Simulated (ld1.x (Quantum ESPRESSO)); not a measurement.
**radium (Ra): TM pseudisation with BP86, scalar-relativistic reference atom.**

The input file (ld1.x (Quantum ESPRESSO) 7.5):

```
&input
   title='Ra', zed=88., rel=1, dft='BP', iswitch=3,
   config='[Rn] 6d0 7s1.75 7p0',
   nld=3, rlderiv=3.95, eminld=-5.0, emaxld=5.0, deld=0.02
 /
 &inputp
   pseudotype=2, tm=.true., lloc=-1, rcloc=3.10,
   nlcc=.true., new_core_ps=.true., rcore=1.35,
   file_pseudopw='Ra.UPF', file_wfcaegen='ae.wfc', file_wfcncgen='nc.wfc', file_beta='beta', file_chi='chi'
 /
3
6S  1  0   2.00   0.00  2.70  2.70  0.0
6P  2  1   6.00   0.00  2.55  2.55  0.0
6D  3  2   0.00   0.00  3.65  3.65  0.0
 &test
   configts(1)='6s2 6p6 6d0 7s1.75 7p0'
 /
```

Command:

```bash
ld1.x < Ra.in > Ra.out
```

The program printed (shortened: banner, matrices, multipoles, cross overlaps and the repeated all-electron block are left out):

```
Program LD1 v.7.5
     --------------------------- All-electron run ----------------------------

     Ra
     scalar relativistic calculation

     atomic number is 88.00
     dft =BP   lsd =0 sic =0 latt =0  beta=0.20 tr2=1.0E-14
     Exchange-correlation= BP
                           (   1   1   1   1   0   0   0)
     mesh =1287 r(mesh) =  99.25211 a.u. xmin = -7.00 dx = 0.01250
     1 Ry =  13.60569312 eV, c = 137.03599908

     n l     nl                  e(Ry)          e(Ha)          e(eV)
     1 0     1S 1( 2.00)     -7662.7284     -3831.3642   -104256.7309
     2 0     2S 1( 2.00)     -1408.2808      -704.1404    -19160.6362
     2 1     2P 1( 6.00)     -1186.0182      -593.0091    -16136.5998
     3 0     3S 1( 2.00)      -349.4147      -174.7073     -4754.0288
     3 1     3P 1( 6.00)      -287.0046      -143.5023     -3904.8970
     4 0     4S 1( 2.00)       -85.8049       -42.9025     -1167.4356
     4 1     4P 1( 6.00)       -65.3951       -32.6976      -889.7462
     3 2     3D 1(10.00)      -229.2732      -114.6366     -3119.4204
     5 0     5S 1( 2.00)       -17.9284        -8.9642      -243.9283
     5 1     5P 1( 6.00)       -11.8373        -5.9186      -161.0543
     4 2     4D 1(10.00)       -43.6426       -21.8213      -593.7874
     6 0     6S 1( 2.00)        -2.6758        -1.3379       -36.4067
     5 2     5D 1(10.00)        -5.1901        -2.5951       -70.6150
     4 3     4F 1(14.00)       -20.1374       -10.0687      -273.9838
     6 1     6P 1( 6.00)        -1.3222        -0.6611       -17.9888
     6 2     6D 1( 0.00)        -0.1885        -0.0943        -2.5650
     7 0     7S 1( 1.75)        -0.3298        -0.1649        -4.4874
     7 1     7P 1( 0.00)        -0.1429        -0.0715        -1.9445

     final scf error:  8.2E-15 reached in  25 iterations

     Etot =  -49953.765880 Ry,  -24976.882940 Ha, -679655.608894 eV

     Ekin =   57800.645207 Ry,   28900.322603 Ha,  786417.840995 eV
     Encl = -125673.554595 Ry,  -62836.777297 Ha,-1709875.817492 eV
     Eh   =   18796.791530 Ry,    9398.395765 Ha,  255743.377257 eV
     Exc  =    -877.648022 Ry,    -438.824011 Ha,  -11941.009655 eV

     normalization and overlap integrals

     s(1S/1S) =  1.000000  <r> =   0.0145  <r2> =    0.0003  r(max) =   0.0087
     s(2S/2S) =  1.000000  <r> =   0.0612  <r2> =    0.0044  r(max) =   0.0516
     s(2P/2P) =  1.000000  <r> =   0.0564  <r2> =    0.0039  r(max) =   0.0438
     s(3S/3S) =  1.000000  <r> =   0.1578  <r2> =    0.0285  r(max) =   0.1455
     s(3P/3P) =  1.000000  <r> =   0.1611  <r2> =    0.0301  r(max) =   0.1474
     s(4S/4S) =  1.000000  <r> =   0.3437  <r2> =    0.1333  r(max) =   0.3239
     s(4P/4P) =  1.000000  <r> =   0.3687  <r2> =    0.1543  r(max) =   0.3448
     s(3D/3D) =  1.000000  <r> =   0.1463  <r2> =    0.0250  r(max) =   0.1207
     s(5S/5S) =  1.000000  <r> =   0.7313  <r2> =    0.5978  r(max) =   0.6857
     s(5P/5P) =  1.000000  <r> =   0.8255  <r2> =    0.7651  r(max) =   0.7673
     s(4D/4D) =  1.000000  <r> =   0.3842  <r2> =    0.1700  r(max) =   0.3491
     s(6S/6S) =  1.000000  <r> =   1.6728  <r2> =    3.1309  r(max) =   1.5071
     s(5D/5D) =  1.000000  <r> =   0.9958  <r2> =    1.1298  r(max) =   0.8804
     s(4F/4F) =  1.000000  <r> =   0.3877  <r2> =    0.1772  r(max) =   0.3081
     s(6P/6P) =  1.000000  <r> =   2.0949  <r2> =    4.9566  r(max) =   1.8407
     s(6D/6D) =  1.000000  <r> =   4.0097  <r2> =   19.1443  r(max) =   2.9972
     s(7S/7S) =  1.000000  <r> =   4.5782  <r2> =   23.5564  r(max) =   3.9955
     s(7P/7P) =  1.000000  <r> =   6.3324  <r2> =   45.2844  r(max) =   5.5299

     ------------------------ End of All-electron run ------------------------

     --------------------- Generating NC pseudopotential ---------------------

      Generating local potential from pseudized AE potential:
      Matching radius rcloc =   3.1000

      Local pseudo, rcloc= 3.073 Estimated cut-off energy=     2.60 Ry

      Computing core charge for nlcc:

       r > 1.36 : true rho core
      Core charge pseudized with two Bessel functions
      Integrated core pseudo-charge :  24.54

      Wfc   6S  rcut= 2.712  Using Troullier-Martins method

      Wfc   6P  rcut= 2.580  Using Troullier-Martins method

      Wfc   6D  rcut= 3.661  Using Troullier-Martins method

     ------------------- End of pseudopotential generation -------------------

     Computing logarithmic derivative in   3.97066

       Warning: n=1, l=0 expected 0 nodes, found 1
       Setting wfc to zero for this iteration
       (This warning will only be printed once per wavefunction)

     Computing logarithmic derivative in   3.97066
     Computing the partial wave expansion
     R is outside the sphere for l=    0 j= 0.00
     R is outside the sphere for l=    1 j= 0.00
     R is outside the sphere for l=    2 j= 0.00

     ---------------------- Testing the pseudopotential ----------------------

     Ra
     scalar relativistic calculation

     atomic number is 88.00   valence charge is 10.00
     dft =BP   lsd =0 sic =0 latt =0  beta=0.20 tr2=1.0E-14
     mesh =1287 r(mesh) =  99.25211 xmin = -7.00 dx = 0.01250

     n l     nl             e AE (Ry)        e PS (Ry)    De AE-PS (Ry)
     1 0     6S   1( 2.00)       -2.67584       -2.67584       -0.00000
     2 1     6P   1( 6.00)       -1.32215       -1.32216        0.00000
     3 2     6D   1( 0.00)       -0.18852       -0.18852       -0.00000
     2 0     7S   1( 1.75)       -0.32982       -0.28973       -0.04009  !
     3 1     7P   1( 0.00)       -0.14292       -0.13811       -0.00481

     eps = 3.4E-16  iter = 16

     Etot =  -49953.765880 Ry,  -24976.882940 Ha, -679655.608894 eV
     Etotps =  -101.903052 Ry,     -50.951526 Ha,   -1386.461651 eV

     Ekin =       9.970242 Ry,       4.985121 Ha,     135.652056 eV
     Encl =     -84.981452 Ry,     -42.490726 Ha,   -1156.231560 eV
     Ehrt =      35.841640 Ry,      17.920820 Ha,     487.650362 eV
     Ecxc =     -62.979885 Ry,     -31.489943 Ha,    -856.884992 eV
     (Ecc =     -53.543063 Ry,     -26.771532 Ha,    -728.490486 eV)
     Epseu=       0.246403 Ry,       0.123201 Ha,       3.352483 eV

     ---------------------- End of pseudopotential test ----------------------
```

The potential misses its own reference levels by up to 0.5 eV. ld1.x takes every shell without a wave as core, so the model core holds the 7s electrons as well and exchange and correlation see them twice. This cancels in the reference configuration, but the file is broken for other ones, and its errors say nothing about a proper core correction.

Generation and configuration tests took about 1.8 s on one core of a shared server CPU.
